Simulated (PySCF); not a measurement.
## Atomic charges by several schemes

Species: PtCp(CN)(PH3), C6H8NPPt (singlet state).
Structure used (PBE0-D3(BJ)/def2-SVP), in Å, numbered top down from 1:
```xyz
17
C6H8NPPt angstrom
Pt     0.1584    0.0947   -0.4961
C      1.3861    0.3594    1.3842
C      1.0072   -1.0434    1.4537
C     -0.3787   -1.1053    1.5733
C     -0.8838    0.2522    1.5559
C      0.2213    1.1490    1.5769
H      2.4079    0.7316    1.3221
H      1.6915   -1.8866    1.3777
H     -0.9849   -2.0093    1.6009
H     -1.9292    0.5359    1.6753
H      0.1766    2.2349    1.6302
C      1.5212    0.0893   -1.8907
N      2.3298    0.0870   -2.7298
P     -1.3528    0.1196   -2.1232
H     -2.1903   -1.0129   -2.3076
H     -0.8534    0.2786   -3.4362
H     -2.3553    1.1248   -2.1062
```

Density: PBE0/pcSseg-1 (def2-TZVP on Pt) (PySCF); schemes: Mulliken and ESP-fitted. Geometry: PBE0-D3(BJ)/def2-SVP; no solvent, vibrations or thermal averaging. Atoms past krypton carry effective core potentials; spin–orbit coupling is left out.

Q: Tabulate the Mulliken and ESP-fitted charges.

A: In e:

| atom | environment | Mulliken | ESP-fitted |
| --- | --- | --- | --- |
| Pt1 | platinum bonded to 6 C and P | +0.160 | -0.295 |
| C2 | carbon bonded to 2 C, Pt and H | -0.168 | +0.002 |
| C3 | carbon bonded to 2 C, Pt and H | -0.106 | -0.156 |
| C4 | carbon bonded to 2 C, Pt and H | -0.085 | -0.233 |
| C5 | carbon bonded to 2 C, Pt and H | -0.194 | +0.056 |
| C6 | carbon bonded to 2 C, Pt and H | -0.078 | -0.336 |
| H7 | hydrogen on C2 | +0.123 | +0.171 |
| H8 | hydrogen on C3 | +0.116 | +0.188 |
| H9 | hydrogen on C4 | +0.107 | +0.187 |
| H10 | hydrogen on C5 | +0.106 | +0.133 |
| H11 | hydrogen on C6 | +0.115 | +0.213 |
| C12 | carbon bonded to N and Pt | -0.103 | +0.228 |
| N13 | nitrogen bonded to C | -0.311 | -0.513 |
| P14 | phosphorus bonded to Pt and 3 H | +0.020 | +0.175 |
| H15 | hydrogen on P14 | +0.088 | +0.054 |
| H16 | hydrogen on P14 | +0.123 | +0.082 |
| H17 | hydrogen on P14 | +0.087 | +0.044 |

Mean size of the charges over all atoms: ESP-fitted 0.180 e, Mulliken 0.123 e. Each set sums to the total charge, 0, to within 0.001 e. The ESP scheme is a least-squares fit of atom-centred charges to the potential on four shells outside the van der Waals surface, with the total charge fixed.

Lowest charge. All schemes agree: Mulliken N13 (-0.311); ESP-fitted N13 (-0.513).

Highest charge. The schemes don't all agree: Mulliken Pt1 (+0.160); ESP-fitted C12 (+0.228).

Q: Sum the charges by element, for elements with more than one atom.

A: 
```tsv
element	atoms	Mulliken	ESP-fitted
C	6	-0.735	-0.439
H	8	+0.866	+1.071
```

Q: How many electrons does the ESP-fitted scheme count on P14?

A: Z − q = 15 − (+0.175) = 14.825.

These values come from a run that also computed NMR shieldings. Time: 3.2 min of wall time (with the writing of density and orbital grids); peak memory 1.3 GiB. Hardware: one thread of an Intel Xeon at 2.50 GHz, shared host with 64 logical CPUs at a one-minute load of 63.
